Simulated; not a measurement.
# Relaxing a trial structure of CHFOZn

The starting geometry of this gas-phase singlet was optimised with GFN2-xTB.

```yaml
atoms:
  - { symbol: C, position_ang: [0.8913, -0.7070, 0.7554] }
  - { symbol: F, position_ang: [1.4697, -0.8250, 1.9754] }
  - { symbol: O, position_ang: [1.1115, -1.5225, -0.1094] }
  - { symbol: Zn, position_ang: [2.7214, -1.7202, -1.4839] }
  - { symbol: H, position_ang: [0.3641, 0.2421, 0.6724] }
```

Predict what becomes of its bonds when it is optimised with PBE0-D3(BJ)/pcseg-1.

It falls apart into CHFO + Zn. Contacts that open: O3–Zn4 (2.13 → 3.47 Å).

The energy falls by 0.53 eV over 51 steps:

```tsv
step	E − E(last) (eV)
1	0.530
7	0.009
12	0.007
18	0.005
23	0.002
29	0.001
34	0.000
40	0.000
45	0.000
51	0.000
```

Final geometry (Å):

```xyz
5

C     0.7135   -0.5593    0.8097
F     1.9174   -0.6108    1.3922
O     0.5036   -0.9895   -0.2670
Zn    3.4221   -2.3058   -1.6150
H     0.0013   -0.0672    1.4900
```

No frequencies were run, so the end isn't proven a minimum. Run with an electronic-structure code, 4.3 min on 1 thread of Arm Neoverse N1, on a shared host.
